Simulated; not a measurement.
Input (HF/def2-TZVP):

Input:
```yaml
crystal:
  periodic: [false, false, false]
  atoms:
    - {symbol: Hf, position_ang: [0.12228311, -0.00523979, -0.02792606]}
    - {symbol: F, position_ang: [-0.69893607, 1.39751621, -1.06527194]}
    - {symbol: F, position_ang: [-0.27932883, -1.35559791, 1.28868040]}
basis:
  gaussian:
    orbitals: def2-TZVP
hamiltonian:
  xc: {name: HF}
magnetization: {spin_polarized: true, initial_magnetization: 2}
relax: {f_tol: 0.003, max_steps: 100}
```

End of the output:

```
mean field evaluation 128: about -6709.2456 eV, gradient 1.1e-5 eV
mean field -6709.24557512 eV, -246.5602271956 hartree, gradient 6.7e-6 eV, S^2 2.004406; 0 other end points of the search recorded, 0 dependent functions left out
the calculation of the forces begins
reference -6709.24557512 eV, -246.5602271956 hartree; 16, 14 occupied and 86, 88 virtual orbitals, 894 factors
relax step   2: F+E_penalty+E_count = -6709.24557512 eV  Δ(F+E_penalty+E_count) = -2.370e-4 eV  max|allowed force component| = 1.303e-2 eV/Å  Δτ_max = 0.0053 Å  (56 SCF iters, accepted)
these checks for a lower state are left out or cut short: starts, cluster_reference, orbital_swaps, neighbouring_geometries, increment
integrals: 0.03 GiB planned
894 factors; their error is unknown
mean field: 0.22 GiB planned
mean field -6709.24579315 eV, -246.5602352080 hartree, gradient 5.9e-6 eV, S^2 2.004373; 0 other end points of the search recorded, 0 dependent functions left out
the calculation of the forces begins
reference -6709.24579315 eV, -246.5602352080 hartree; 16, 14 occupied and 86, 88 virtual orbitals, 894 factors
relax step   3: F+E_penalty+E_count = -6709.24579315 eV  Δ(F+E_penalty+E_count) = -2.180e-4 eV  max|allowed force component| = 1.774e-2 eV/Å  Δτ_max = 0.0101 Å  (60 SCF iters, accepted)
these checks for a lower state are left out or cut short: starts, cluster_reference, orbital_swaps, neighbouring_geometries, increment
integrals: 0.03 GiB planned
894 factors; their error is unknown
mean field: 0.22 GiB planned
mean field -6709.24584494 eV, -246.5602371114 hartree, gradient 4.9e-6 eV, S^2 2.004356; 0 other end points of the search recorded, 0 dependent functions left out
the calculation of the forces begins
reference -6709.24584494 eV, -246.5602371114 hartree; 16, 14 occupied and 86, 88 virtual orbitals, 894 factors
relax step   4: F+E_penalty+E_count = -6709.24584494 eV  Δ(F+E_penalty+E_count) = -5.180e-5 eV  max|allowed force component| = 5.435e-3 eV/Å  Δτ_max = 0.0051 Å  (56 SCF iters, accepted)
these checks for a lower state are left out or cut short: starts, cluster_reference, orbital_swaps, neighbouring_geometries, increment
integrals: 0.03 GiB planned
894 factors; their error is unknown
mean field: 0.22 GiB planned
mean field evaluation 160: about -6709.2458 eV, gradient 2.7e-5 eV
mean field -6709.24584707 eV, -246.5602371898 hartree, gradient 6.9e-6 eV, S^2 2.004355; 0 other end points of the search recorded, 0 dependent functions left out
the calculation of the forces begins
reference -6709.24584707 eV, -246.5602371898 hartree; 16, 14 occupied and 86, 88 virtual orbitals, 894 factors
relax step   5: F+E_penalty+E_count = -6709.24584707 eV  Δ(F+E_penalty+E_count) = -2.132e-6 eV  max|allowed force component| = 1.133e-4 eV/Å  Δτ_max = 0.0003 Å  (61 SCF iters, accepted)
integrals: 0.03 GiB planned
894 factors; their error is unknown
mean field: 0.22 GiB planned
mean field evaluation 192: about -6709.2458 eV, gradient 2.1e-6 eV
mean field evaluation 224: about -6709.2073 eV, gradient 7.5e-1 eV
mean field evaluation 256: about -6709.2373 eV, gradient 5.1e-1 eV
mean field evaluation 288: about -6709.2458 eV, gradient 1.7e-4 eV
mean field -6709.24584707 eV, -246.5602371898 hartree, gradient 6.9e-6 eV, S^2 2.004355; 5 other end points of the search recorded, 0 dependent functions left out
the calculation of the forces begins
reference -6709.24584707 eV, -246.5602371898 hartree; 16, 14 occupied and 86, 88 virtual orbitals, 894 factors
Total energy: -6709.24584707 eV, -246.5602371898 hartree
Atom 0 at     0.142313    -0.006098    -0.032500 Å, force     0.000113    -0.000005    -0.000026 eV/Å
Atom 1 at    -0.707685     1.389637    -1.055881 Å, force    -0.000070     0.000091    -0.000062 eV/Å
Atom 2 at    -0.290610    -1.346860     1.283864 Å, force    -0.000043    -0.000086     0.000088 eV/Å
Dipole moment:     0.204941    -0.008782    -0.046803 e Å
```

This is an excited triplet: at this geometry the singlet lies 0.63 eV lower at RI-MP2/CBS(def2-TZVPPD,def2-QZVPPD)+[CCSD(T)-MP2]/def2-TZVPPD.
